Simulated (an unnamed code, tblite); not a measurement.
Cost and result up the ladder for Fe(mmp)2 (C10H22FeO4) (37 atoms). The state is a quintet with charge 0. Geometry: r2SCAN-D4/def2-SVP.

| atom | x (Å) | y (Å) | z (Å) |
| --- | --- | --- | --- |
| Fe1 | 0.2301 | -0.0191 | 0.4531 |
| O2 | 0.5372 | 1.8046 | 0.3110 |
| C3 | 1.6469 | 2.2496 | -0.4116 |
| C4 | 2.8769 | 2.3020 | 0.5064 |
| C5 | 1.3551 | 3.6288 | -1.0060 |
| C6 | 1.9002 | 1.2542 | -1.5654 |
| O7 | 1.8290 | -0.0554 | -0.9963 |
| C8 | 1.9338 | -1.1356 | -1.9084 |
| H9 | 2.6420 | 2.9238 | 1.3833 |
| H10 | 3.1245 | 1.2889 | 0.8616 |
| H11 | 3.7618 | 2.7213 | -0.0014 |
| H12 | 1.1986 | 4.3497 | -0.1890 |
| H13 | 0.4309 | 3.5880 | -1.6036 |
| H14 | 2.1789 | 3.9938 | -1.6421 |
| H15 | 2.8874 | 1.3981 | -2.0457 |
| H16 | 1.1073 | 1.3544 | -2.3340 |
| H17 | 1.6869 | -2.0433 | -1.3412 |
| H18 | 2.9562 | -1.1974 | -2.3212 |
| H19 | 1.2125 | -1.0192 | -2.7385 |
| O20 | -0.1279 | -1.8386 | 0.4944 |
| C21 | -1.3808 | -2.2718 | 0.9351 |
| C22 | -1.3682 | -2.4278 | 2.4628 |
| C23 | -1.7351 | -3.5970 | 0.2578 |
| C24 | -2.4270 | -1.2103 | 0.5287 |
| O25 | -1.8813 | 0.0597 | 0.8938 |
| C26 | -2.6419 | 1.1946 | 0.5152 |
| H27 | -0.5434 | -3.0987 | 2.7465 |
| H28 | -1.1933 | -1.4500 | 2.9393 |
| H29 | -2.3142 | -2.8423 | 2.8500 |
| H30 | -1.0084 | -4.3655 | 0.5629 |
| H31 | -1.6702 | -3.4845 | -0.8358 |
| H32 | -2.7468 | -3.9464 | 0.5240 |
| H33 | -3.4019 | -1.3553 | 1.0332 |
| H34 | -2.5824 | -1.2314 | -0.5689 |
| H35 | -2.0078 | 2.0701 | 0.7102 |
| H36 | -3.5761 | 1.2490 | 1.1015 |
| H37 | -2.8896 | 1.1590 | -0.5619 |

The unnamed code on 2 threads of AMD EPYC 7R13 on a shared host and a share (18 GiB) of an NVIDIA H100 80GB HBM3; xTB runs through tblite. Times are rough, summed over both states, and most runs start from the orbitals of an earlier one. PBE0-D4/def2-TZVP serves as the yardstick here, not as an exact answer. Differences are given only for rows in sets of like size (and for xTB, whose basis is part of the method), since another set adds its own error. The other state is a triplet at its own geometry.

The xTB rows come from tblite. LC-ωPBE has ω = 0.4 bohr⁻¹. HSE06 is defined as in plane-wave codes, on full-range PBE exchange. Correlated methods freeze 19 core orbitals; core or outer-core shells of Fe are correlated, in sets that lack core-valence functions. The rows differ in basis, and correlated rows in double-zeta sets carry the largest basis error. Single mean-field runs in def2-TZVP are fitted with def2-universal-jkfit.

Run but left out: MP2/def2-SVP (triplet: ⟨S²⟩ 2.20, where a pure state has 2.00).

Correlated methods converge slowly with the basis, most of all in double-zeta sets.

xTB has no spin-polarisation term.

```json
{"level": "GFN2-xTB", "functions": "87", "wall time": "–", "triplet − quintet (eV)": "-1.96", "difference from PBE0-D4/def2-TZVP (eV)": "-2.58"}
{"level": "GFN1-xTB", "functions": "109", "wall time": "–", "triplet − quintet (eV)": "-1.75", "difference from PBE0-D4/def2-TZVP (eV)": "-2.37"}
{"level": "RPA@PBE/def2-SVP", "functions": "337", "wall time": "21 s", "triplet − quintet (eV)": "0.58", "difference from PBE0-D4/def2-TZVP (eV)": "–"}
{"level": "LC-ωPBE/def2-TZVP", "functions": "611", "wall time": "30 s", "triplet − quintet (eV)": "0.44", "difference from PBE0-D4/def2-TZVP (eV)": "-0.18"}
{"level": "HSE06-D4/def2-TZVP", "functions": "611", "wall time": "30 s", "triplet − quintet (eV)": "0.64", "difference from PBE0-D4/def2-TZVP (eV)": "0.01"}
{"level": "PBE-D4/def2-TZVP (with forces)", "functions": "611", "wall time": "30 s", "triplet − quintet (eV)": "0.12", "difference from PBE0-D4/def2-TZVP (eV)": "-0.50"}
{"level": "PBE0-D4/def2-TZVP (with forces)", "functions": "611", "wall time": "34 s", "triplet − quintet (eV)": "0.62", "difference from PBE0-D4/def2-TZVP (eV)": "0.00"}
{"level": "BLYP-D4/def2-TZVP", "functions": "611", "wall time": "36 s", "triplet − quintet (eV)": "0.04", "difference from PBE0-D4/def2-TZVP (eV)": "-0.58"}
{"level": "r2SCAN-D4/def2-TZVP", "functions": "611", "wall time": "37 s", "triplet − quintet (eV)": "0.39", "difference from PBE0-D4/def2-TZVP (eV)": "-0.23"}
```
